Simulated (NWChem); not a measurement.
# C2H5NOSi; SMILES C[Si@@H]1N=CO1

```xyz
10

C     -0.0506    -1.9559     0.4960
Si     0.0515    -0.3774    -0.4644
N      1.1195     0.9200     0.1166
C      0.0138     1.5285     0.3484
O     -1.1189     0.8358     0.0354
H     -0.0590    -1.7519     1.5765
H      0.8160    -2.5966     0.2675
H     -0.9626    -2.5137     0.2310
H      0.0168    -0.5927    -1.9353
H     -0.1270     2.5380     0.7686
```
Atoms are numbered in this order, from 1.

All runs: NWChem. Pople sets run with spherical d functions. STO-3G and 3-21G are far too small for this property and stand as cheap habits. Geometry: optimised at PBE0/def2-SVP. Field at 589 nm.

```
level            isotropic polarisability (bohr³)  anisotropy (bohr³)
---------------  --------------------------------  ------------------
B3LYP/STO-3G                                 26.3                17.6
B3LYP/6-31G*                                 46.2                18.7
B3LYP/def2-SVP                               47.9                19.8
B3LYP/def2-SVPD                        (withheld)          (withheld)
```

Problem. Fill in the missing entries.

Solution. 
- B3LYP/def2-SVPD, isotropic polarisability (bohr³): 57.1
- B3LYP/def2-SVPD, anisotropy (bohr³): 17.0
